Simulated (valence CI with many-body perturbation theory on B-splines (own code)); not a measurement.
## Which ion has this spectrum?

A relativistic CI+MBPT calculation for an atom or ion with 72 electrons gives these levels (cm⁻¹):

```csv
J,Parity,E,g
0,even,0,
1,even,233074,1.50
4,even,265049,1.06
2,even,271525,1.18
3,even,278819,1.10
2,even,487392,1.33
0,even,488405,
4,even,497696,1.14
3,even,500186,1.20
5,even,511697,1.09
6,even,521268,1.07
1,even,521835,1.04
3,even,528830,1.05
4,even,533276,1.04
```

The energies are calculated, and their last digits are not significant.

(1) Which is it?
A. Db33+
B. Bh35+
C. Hs36+
D. Rg39+

Results:

(1) C. Hs36+, ground level (5d3/2^4) J=0.

Cost: the calculation behind this needed 2.5 min of wall time on one thread of Arm Neoverse V1. The host was shared with other jobs, which can slow a run.
